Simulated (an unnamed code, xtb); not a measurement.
**Relative energy of two structures of CH5GaO3**

Structure I: a singlet given by its coordinates. Structure II: a singlet given by its coordinates. Both are isolated molecules in the gas phase, relaxed with r2SCAN-D4/def2-SVP.

I (Å):

```csv
atom,x (Å),y (Å),z (Å)
C,-0.8299,1.5045,-0.4304
Ga,-0.4412,-1.4685,0.6979
O,-1.2164,0.5364,0.5434
O,0.4192,-0.8229,1.9895
O,-1.0996,-2.4914,-0.5777
H,0.2466,1.4373,-0.6651
H,-1.4095,1.3198,-1.3455
H,-0.5754,0.5374,1.3264
H,-1.9412,-2.1538,-0.9148
H,-1.0585,2.5195,-0.0687
```

Close contacts (Å): C1–O3 1.43, Ga2–O3 2.16, Ga2–O4 1.68, Ga2–O5 1.76, C1–H6 1.10, C1–H7 1.10, C1–H10 1.10, Ga2–H8 2.11, O3–H8 1.01, O5–H9 0.97.

II (Å):

```xyz
10

C    -1.3368   -0.8957    1.0831
Ga    0.5366   -0.0705   -1.0621
O    -0.2791   -1.2428    0.5905
O    -0.9167    1.0311   -1.0463
O     1.9240    0.6490   -0.1827
H    -1.4306    1.0064   -1.8624
H     1.7058    1.5233    0.1642
H    -1.8913   -0.0314    0.6563
H    -1.7406   -1.4451    1.9616
H     0.7512   -1.1797   -2.1249
```

Close contacts (Å): C1–O3 1.22, Ga2–O3 2.18, Ga2–O4 1.82, Ga2–O5 1.79, C1–H8 1.11, C1–H9 1.11, Ga2–H10 1.55, O4–H6 0.96, O5–H7 0.97.

Task: Estimate E(II) − E(I) at the level CCSD(T)/def2-SVP + ΔMP2/def2-TZVPP.

Result: Calculated at CCSD(T)/def2-SVP + ΔMP2/def2-TZVPP: E(II) − E(I) = −26.4 kcal/mol, so structure II lies lower.

Level by level:

```csv
level,geometry,E(II) − E(I) (kcal/mol),departure from the last row (kcal/mol),"job, with rough time for the two"
r2SCAN-D4/def2-SVP,r2SCAN-D4/def2-SVP,−23.8,+2.6,"optimisation, 6.5 min"
HF/def2-SVP,r2SCAN-D4/def2-SVP,−45.4,−19.0,part of the CCSD(T) run
MP2/def2-SVP,r2SCAN-D4/def2-SVP,−26.4,0.0,part of the CCSD(T) run
CCSD(T)/def2-SVP,r2SCAN-D4/def2-SVP,−30.5,−4.1,single point
CCSD(T)/def2-SVP + ΔMP2/def2-TZVPP,r2SCAN-D4/def2-SVP,−26.4,,"single point, 90 s"
```

None of the levels shown reverses the order. The largest departure from CCSD(T)/def2-SVP + ΔMP2/def2-TZVPP is that of HF/def2-SVP, 19.0 kcal/mol. Levels run at GFN2-xTB geometries aren't shown. The last row adds to CCSD(T) the change of the MP2 difference between the two basis sets, here +4.1 kcal/mol, a large step that makes the value less sure.

With harmonic frequencies from r2SCAN-D4/def2-SVP (ideal gas, rigid rotor, one conformer each, 298.15 K, 1 atm): the zero-point term adds −3.4 kcal/mol; ΔH is −29.7 and ΔG −29.3 kcal/mol.

The correlated steps freeze 13 core orbitals; the filled d shell of Ga is correlated, in a basis made for valence electrons. Run with the unnamed code; the last row on 2 threads of Intel(R) Xeon(R) Processor @ 2.50GHz (Skylake/Cascade Lake) on a shared host.

Hardware: 14 timed runs behind this (inputs of 10 atoms), on 2 threads of Intel Xeon at 2.5 GHz (Skylake/Cascade Lake). The machines were shared with other jobs. The unnamed code was a development build.
